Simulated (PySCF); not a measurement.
## Two-component Hartree-Fock for Rn⁷⁴⁺ (radon, charge +74)

Start: [Ne] 3s2. Calculated with PySCF 2.14 in an uncontracted even-tempered set (17 s from 28 bohr⁻², ratio 2.4; 14 p from 37 bohr⁻², ratio 2.4; 4 d from 120 bohr⁻², ratio 2.6; 4 f from 180 bohr⁻², ratio 2.6): generalised Hartree-Fock with the X2C-1e Hamiltonian and a Gaussian nucleus; one run each with spin-orbit coupling (SO) switched off, then screened by Boettger's factors.

```csv
spinor shell,electrons,"ε, spin-free (eV)","ε, screened SO (eV)",weight of nominal j (screened SO),"rms radius, screened SO (bohr)"
1s1/2,2,-106050.9,-106012.7,1.000,0.0169
2s1/2,2,-24861.3,-24851.8,1.000,0.0672
2p1/2,2,-22149.5,-24217.1,1.000,0.0566
2p3/2,4,-22149.5,-21384.8,1.000,0.0649
3s1/2,2,-10136.3,-10134.6,1.000,0.161
```

```
   quantity     spin-free   screened SO
E (hartree)  -16238.41993  -16279.46177
        M_J             0             0
       ⟨J²⟩         0.000         0.000
       ⟨L²⟩         0.000         0.069
       ⟨S²⟩         0.000         0.069
```

Breit and QED terms are absent; they matter most for the inner s and p1/2 levels.

Densities and radii are taken from the X2C orbitals without a picture-change correction, which distorts them close to the nucleus.

Without spin-orbit coupling the j labels of p, d and f shells carry no meaning; the spin-free column gives the mean over the occupied spinors of each nl shell.
